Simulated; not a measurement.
Charge is removed step by step from the 5d down level of Rn3+, starting from [Xe] 4f14 5d(up 5, down 5) 6s2 6p3. Calculated with a radial shooting solver on a logarithmic mesh with Libxc functionals: scalar-relativistic Kohn-Sham, r2SCAN, spin-polarised, spherical densities, finite nucleus; open shells are filled with parallel spins first (spin-orbit coupling, left out, can overturn this in heavy ions); meta-GGA in the generalised Kohn-Sham scheme; Fermi nuclear charge, rms radius 5.6915 fm.

| removed (e) | E - E(0) (eV) | eigenvalue (eV) | E minus straight line (eV) |
|---|---|---|---|
| 0 | 0.000 | -78.126 | 0.000 |
| 0.25 | 20.036 | -82.257 | -1.570 |
| 0.5 | 41.110 | -86.439 | -2.102 |
| 0.75 | 63.236 | -90.672 | -1.583 |
| 1 | 86.425 | -94.953 | 0.000 |

Removing the whole electron costs 86.425 eV by Delta-SCF, against 78.126 eV from minus the eigenvalue at the starting occupation. Slater's transition state (half an electron removed) gives 86.439 eV. Integrating minus the eigenvalue over the occupation (Janak's theorem) gives 86.473 eV. In this scalar-relativistic scheme the density is built from large components alone, so the theorem holds only approximately. The mean slope of the eigenvalue, de/dn, is 16.8 eV per electron.

Timing: 5 timed runs behind this needed 0.21 to 0.25 s of wall time each (median 0.21 s), on one thread (processor not recorded).
